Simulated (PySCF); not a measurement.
Stepwise substitution at one centre (Ge Cl-OCH3). Isolated molecules, 0 K electronic values unless said otherwise. One relaxed conformer stands for each flexible species; it need not be the lowest. Strings in code marks are SMILES.

The S1–T1 gap (TDA) from two functionals at the same geometries (PBE0-D3(BJ)/def2-SVP), both in PySCF: PBE-D3(BJ)/def2-TZVP and M06-2X/def2-TZVP. Excitations are Tamm–Dancoff values on a coarser integration grid. The basis has no diffuse functions, so Rydberg states are missing or too high.

```json
[
 {"species": "1 of 4 Cl replaced by OCH3", "M06-2X/def2-TZVP (eV)": "0.38"},
 {"species": "2 of 4 Cl replaced by OCH3", "M06-2X/def2-TZVP (eV)": "0.41"},
 {"species": "3 of 4 Cl replaced by OCH3 (`C[O][Ge]([Cl])([O]C)[O]C`)", "M06-2X/def2-TZVP (eV)": "0.46"}
]
```

Question: What does PBE-D3(BJ)/def2-TZVP give for each?

Answer: 
- 1 of 4 Cl replaced by OCH3: 0.23
- 2 of 4 Cl replaced by OCH3: 0.25
- 3 of 4 Cl replaced by OCH3 (`C[O][Ge]([Cl])([O]C)[O]C`): 0.29
Over these rows, drawn at random from the members with no instability flagged (it was tested for open shells, ions and some series alone), PBE minus M06-2X: mean -0.16 eV, from -0.18 eV to -0.15 eV.
